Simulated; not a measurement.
Reaction (ligand exchange at the Si–C bond): `BC[SiH]1CC1` + HBr → `Br[SiH]1CC1` + `BC`

Program: an electronic-structure code. Geometries: PBE0-D4/def2-TZVP. ΔE: electronic, gas phase. CBS: MP2 limit from def2 TZ/QZ plus the TZ coupled-cluster correction, frozen cores. This one scheme is used for every species. For Br outer-core shells are correlated without core-valence functions, which leaves a few kJ/mol of doubt a bond. Scalar relativity is left out up to krypton. One conformer a species, not always the lowest.

```json
{"species": "`BC[SiH]1CC1`", "HF/CBS(def2) energy (Eh)": "-432.48449"}
{"species": "HBr", "HF/CBS(def2) energy (Eh)": "-2573.05821"}
{"species": "`Br[SiH]1CC1`", "HF/CBS(def2) energy (Eh)": "-2940.11150"}
{"species": "`BC`", "HF/CBS(def2) energy (Eh)": "-65.47172"}
```

(1) Work out ΔE.

Largest T1 diagnostic among the species: 0.012.

## Answers

(1) ΔE = (-2940.11150) + (-65.47172) − (-432.48449) − (-2573.05821) = -0.04052 Eh = -25.4 kcal/mol. CCSD(T)/CBS gives -17.6 kcal/mol.

The D4 term adds +1.6 kcal/mol with B3LYP and +0.9 kcal/mol with PBE0; it sums over pairs of atoms, weighted by their polarisabilities, and B3LYP, whose exchange is more repulsive, gets the larger term. In def2-TZVPP, CCSD(T) changes the Hartree–Fock value by +9.0 kcal/mol (the triples alone add +1.4 kcal/mol) and MP2 changes it by +8.4 kcal/mol. From PBE to PBE0 (25 % exact exchange), in def2-TZVPP and without D4, ΔE moves by −1.6 kcal/mol.

B3LYP here is the variant with VWN-RPA as its local correlation; programs differ in this.

Wall times of runs on species here (2 to 14 atoms): PBE0-D4/def2-TZVPP single point (4 runs), 0.5 to 4.6 s each; PBE0-D4/def2-TZVP relaxation (4 runs), 2.5 to 67 s each; PBE0-D4/def2-TZVP vibrational analysis (3 runs), 3.5 s to 4.2 min each; CCSD(T)/def2-TZVPP single point (4 runs), 0.89 s to 2.9 min each. They ran on 2 to 4 threads of various AMD EPYC and Arm Neoverse processors (where recorded). Some hosts were shared with other jobs. The program was a development build.
